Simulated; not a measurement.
Molecular dynamics of PtS₂

input.yaml

```yaml
accuracy: low
crystal:
  lattice:
    - [7.14, 0.0, 0.0]
    - [-3.57, 6.183421, 0.0]
    - [0.0, 0.0, 14.9]
  atoms:
    - { symbol: Pt, position: [0.0, 0.0, 0.16442953] }
    - { symbol: S, position: [0.33333333, 0.16666667, 0.24467056] }
    - { symbol: S, position: [0.16666667, 0.33333334, 0.08418851] }
    - { symbol: Pt, position: [2.0e-08, 0.50000002, 0.16442953] }
    - { symbol: S, position: [0.33333334, 0.66666669, 0.24467056] }
    - { symbol: S, position: [0.16666669, 0.83333336, 0.08418851] }
    - { symbol: Pt, position: [0.49999998, 0.0, 0.16442953] }
    - { symbol: S, position: [0.83333331, 0.16666667, 0.24467056] }
    - { symbol: S, position: [0.66666666, 0.33333334, 0.08418851] }
    - { symbol: Pt, position: [0.5, 0.50000002, 0.16442953] }
    - { symbol: S, position: [0.83333333, 0.66666669, 0.24467056] }
    - { symbol: S, position: [0.66666667, 0.83333336, 0.08418851] }
basis:
  ecutwfc: 420.0
kpoints:
  mp_grid: { grid: [2, 2, 1] }
hamiltonian:
  xc: pbesol
scf:
  occupations: { method: fermi_dirac, width: 0.05 }
  lower_state_search: "off"
md:
  timestep: 2
  n_steps: 300
  ensemble: nvt_langevin
  temperature: 900.0
  initial_velocities: maxwell_boltzmann
  seed: 397653
  friction: 0.05
```

Launched with:

```bash
$ dft run input.yaml --threads 2 --pin off --max-ram 5120MiB --backend cpu --events-out ev --progress --plain --runs-dir out
```

It starts from a partly relaxed structure (largest force component 0.06 eV/Å).

Output, in part (step lines):

```
md step     0: t =     0.00 fs  T =   825.0 K  F+E_penalty+E_count = -56619.07386788 eV  E_kin = 1.279674 eV  (10 SCF iters)
md step     1: t =     2.00 fs  T =  1205.8 K  F+E_penalty+E_count = -56619.05331878 eV  E_kin = 1.870396 eV  (9 SCF iters)
md step     2: t =     4.00 fs  T =   994.2 K  F+E_penalty+E_count = -56618.99544514 eV  E_kin = 1.542182 eV  (9 SCF iters)
md step     3: t =     6.00 fs  T =   934.5 K  F+E_penalty+E_count = -56618.90575959 eV  E_kin = 1.449456 eV  (9 SCF iters)
md step     4: t =     8.00 fs  T =   813.1 K  F+E_penalty+E_count = -56618.79142322 eV  E_kin = 1.261165 eV  (9 SCF iters)
md step     5: t =    10.00 fs  T =   637.8 K  F+E_penalty+E_count = -56618.67669043 eV  E_kin = 0.989305 eV  (7 SCF iters)
md step     6: t =    12.00 fs  T =   692.0 K  F+E_penalty+E_count = -56618.57027248 eV  E_kin = 1.073333 eV  (8 SCF iters)
md step     7: t =    14.00 fs  T =   708.5 K  F+E_penalty+E_count = -56618.46683894 eV  E_kin = 1.098947 eV  (7 SCF iters)
[... lines left out ...]
md step   299: t =   598.00 fs  T =   803.9 K  F+E_penalty+E_count = -56617.14876458 eV  E_kin = 1.247000 eV  (8 SCF iters)
md step   300: t =   600.00 fs  T =   796.5 K  F+E_penalty+E_count = -56617.13268509 eV  E_kin = 1.235451 eV  (9 SCF iters)
```

The steps, from the saved trajectory:

```csv
time (fs),T (K),potential energy less start (eV)
0,825,0.000
20,678,0.788
40,880,0.871
60,716,1.545
80,1343,1.721
100,1161,2.079
120,636,2.311
140,980,1.199
160,855,0.998
180,1322,1.094
200,941,1.375
220,547,1.153
240,713,0.986
260,1003,1.340
280,846,2.158
300,1160,1.888
320,1586,1.361
340,765,1.800
360,1039,1.506
380,758,1.307
400,633,1.365
420,1077,1.384
440,1042,1.427
460,892,1.096
480,868,1.526
500,993,1.219
520,678,1.281
540,964,1.242
560,1075,1.804
580,921,1.912
600,796,1.941
```

All steps were run. A run of 0.6 ps of so small a system gives no equilibrium averages. Limits of this set-up: slab without dipole correction, a typed lattice constant that wasn't relaxed here, low accuracy level.

Mean squared displacements from the first frame to the last, about the centre of mass: Pt 0.03 Å², S 0.04 Å².

Last frame:

```xyz
12
Lattice="7.1400 0.0000 0.0000 -3.5700 6.1834 0.0000 0.0000 0.0000 14.9000" Properties=species:S:1:pos:R:3
Pt -0.163 -0.066 2.178
S 1.462 1.421 3.512
S -0.321 1.939 1.051
Pt -1.894 3.246 2.271
S -0.103 4.192 3.338
S -1.811 5.378 1.057
Pt 3.272 0.168 2.454
S 5.219 1.220 3.517
S 3.368 1.985 1.135
Pt 1.652 3.258 2.112
S 3.455 4.220 3.443
S 1.400 5.210 0.922
```

Time of the run: 21 min on 2 threads of AMD EPYC 7R13 Processor (Zen 3) (shared host), peak memory 1.1 GiB.
